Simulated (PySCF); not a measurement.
AlCl4 (SMILES [Cl][Al-]([Cl])([Cl])[Cl]), charge -1, singlet, at a GFN2-xTB geometry (such geometries of metal compounds can be far from the true shape); DF-MP2/cc-pVDZ run with PySCF.

A correct input:

Here is a job for PySCF.
```python
from pyscf import gto, scf, mp

mol = gto.Mole()
mol.atom = '''
    Cl   -1.638336   -0.405451   -1.272852
    Al   -0.000000   -0.000000   -0.000000
    Cl   -0.036112    2.035796    0.568259
    Cl    1.804414   -0.414933   -1.020102
    Cl   -0.129966   -1.215411    1.724695
'''
mol.basis = 'cc-pvdz'
mol.charge = -1
mol.spin = 0
mol.verbose = 4
mol.build()

mf = scf.RHF(mol)
mf = mf.density_fit(auxbasis='def2-universal-jkfit')
mf.kernel()

pt = mp.MP2(mf, frozen=25)
pt.kernel()
print('E(MP2) = %.10f' % pt.e_tot)
```

It converges to -2080.91357 Eh.

Edit:
```diff
-pt = mp.MP2(mf, frozen=25)
+pt = mp.MP2(mf, frozen=[1, 2, 3, 4, 5, 6, 7, 8, 9, 10, 11, 12, 13, 14, 15, 16, 17, 18, 19, 20, 21, 22, 23, 24, 25])
 pt.kernel()
```

Predict the outcome of the edited job.

The frozen orbitals were listed from 1, but PySCF counts from 0. The run ends without an error, but with the wrong result: -2080.87919 Eh against -2080.91357 Eh for the correct input (21.58 kcal/mol). Signs: MP2 correlation energy -0.5627 Eh in place of -0.5971 Eh.

Edit:
```diff
-pt = mp.MP2(mf, frozen=25)
+pt = mp.MP2(mf)
 pt.kernel()
```

Predict the outcome of the edited job.

frozen was left out, so core electrons are correlated in a valence basis. The run ends without an error, but with the wrong result: -2080.94543 Eh against -2080.91357 Eh for the correct input (-19.99 kcal/mol). Signs: MP2 correlation energy -0.6290 Eh in place of -0.5971 Eh.

Edit:
```diff
-pt = mp.MP2(mf, frozen=25)
-pt.kernel()
+pt = mp.MP2(mf)
+pt.kernel(25)
 print('E(MP2) = %.10f' % pt.e_tot)
```

What happens when this is run?

The core count was passed to kernel() in place of the constructor. The run ends without an error, but with the wrong result: -2080.94543 Eh against -2080.91357 Eh for the correct input (-19.99 kcal/mol). Signs: MP2 correlation energy -0.6290 Eh in place of -0.5971 Eh.

Edit:
```diff
-pt = mp.MP2(mf, frozen=25)
+pt = mp.MP2(mf)
 pt.kernel()
+pt.frozen = 25
 print('E(MP2) = %.10f' % pt.e_tot)
```

Predict the outcome of the edited job.

frozen was set behind kernel(). The run ends without an error, but with the wrong result: -2080.94543 Eh against -2080.91357 Eh for the correct input (-19.99 kcal/mol). Signs: MP2 correlation energy -0.6290 Eh in place of -0.5971 Eh.
